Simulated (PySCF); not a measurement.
Species: Mo(NH)2Me2, C2H8MoN2 (singlet state).
Cartesian coordinates in Å at the PBE0-D3(BJ)/def2-SVP level; atoms count from 1:
```xyz
13
C2H8MoN2 angstrom
Mo     0.2799   -0.0115    0.2252
N      0.1673   -0.0632    1.9444
H      0.5700   -0.0877    2.8791
N      1.9125    0.0024   -0.3224
H      2.9200   -0.0031   -0.1782
C     -0.5993    1.7975   -0.4124
H     -0.5614    1.8339   -1.5150
H     -0.0923    2.6917   -0.0197
H     -1.6501    1.8180   -0.0754
C     -0.6029   -1.7770   -0.5186
H     -1.6550   -1.8116   -0.1874
H     -0.1002   -2.6938   -0.1761
H     -0.5579   -1.7476   -1.6213
```

Computed, not measured: PBE0-D3(BJ)/def2-SVP geometry optimisation, gas phase, def2 core potentials past Kr (PySCF 2.14.0).

Masses are those of the commonest isotopes; rigid-rotor values at the optimised geometry. The values belong to one conformer.

Question: What are A, B and C (MHz)?

Answer: Ia = 143.66, Ib = 172.57, Ic = 180.04 u·Å²; 505379 MHz·u·Å²/I gives A = 3518, B = 2929, C = 2807 MHz.

Question: What kind of rotor is it?

Answer: An asymmetric top; Ray's κ = -0.658.

Question: What does the inertial defect say?

Answer: Not planar: Δ = Ic − Ia − Ib = -136.19 u·Å². For a rigid frame Δ = −2 Σ m c², so Σ m c² = 68.10 u·Å² lies off the ab plane: 10.80 from hydrogen and 57.30 from heavier atoms. The atom farthest from that plane is 2.02 Å away.

Question: Give the other two planar moments, Paa and Pbb, and the rms extents of the mass along the axes.

Answer: Paa = Σ m a² = (Ib + Ic − Ia)/2 = 104.47 and Pbb = Σ m b² = (Ia + Ic − Ib)/2 = 75.57 u·Å². With the mass M = 157.97 u, the rms extents √(P/M) along a, b and c are 0.81, 0.69, 0.66 Å.

Question: Predict some low-J microwave lines.

Answer: The dipole components are |μa| = 0.00 D, |μb| = 0.77 D, |μc| = 0.07 D. Intensities carry the squares of the components, which stand as 0.00 : 1.00 : 0.01 (a : b : c). Some lines, for components of 0.1 D or more:

| type | branch | J(Ka,Kc) | MHz | lower level (cm⁻¹) |
| --- | --- | --- | --- | --- |
| b | Q | 1(1,0) ← 1(0,1) | 711 | 0.191 |
| b | Q | 2(1,1) ← 2(0,2) | 849 | 0.573 |
| b | Q | 4(1,3) ← 4(0,4) | 1443 | 1.905 |
| b | Q | 4(2,2) ← 4(1,3) | 1614 | 1.954 |
| b | Q | 3(2,1) ← 3(1,2) | 1679 | 1.181 |
| b | Q | 2(2,1) ← 2(1,2) | 2132 | 0.590 |
| b | Q | 4(3,1) ← 4(2,2) | 3078 | 2.007 |
| b | Q | 3(3,0) ← 3(2,1) | 3179 | 1.237 |
| b | Q | 4(3,2) ← 4(2,3) | 3303 | 2.000 |
| b | Q | 4(4,0) ← 4(3,1) | 4513 | 2.110 |
| b | R | 2(2,0) ← 1(1,1) | 13499 | 0.211 |
| b | R | 3(1,2) ← 2(2,1) | 15610 | 0.661 |
| b | R | 3(0,3) ← 2(1,2) | 16657 | 0.590 |
| b | R | 3(2,2) ← 2(1,1) | 18975 | 0.602 |
| b | R | 3(2,1) ← 2(1,2) | 19422 | 0.590 |
| b | R | 4(2,2) ← 3(3,1) | 19905 | 1.343 |
| b | R | 4(1,3) ← 3(2,2) | 21550 | 1.235 |
| b | R | 4(1,4) ← 3(0,3) | 23028 | 1.145 |
| b | R | 4(2,3) ← 3(1,2) | 24526 | 1.181 |
| b | R | 4(3,1) ← 3(2,2) | 26243 | 1.235 |
| b | R | 4(4,1) ← 3(3,0) | 27494 | 1.343 |
| b | R | 4(4,0) ← 3(3,1) | 27496 | 1.343 |

No PBE0-D3(BJ)/def2-SVP frequencies stand behind this structure, so it isn't proved a minimum. Zero-point vibration and centrifugal distortion are left out. A rigid rotor knows nothing of internal rotation, which can split or shift real lines. Quadrupole hyperfine structure (14N) is left out.

On one thread, Intel Xeon at 2.60 GHz (x86_64), no GPU, on a shared host, this took 1.9 min of wall time and 0.53 GiB of memory at its peak. These figures are those of the optimisation.
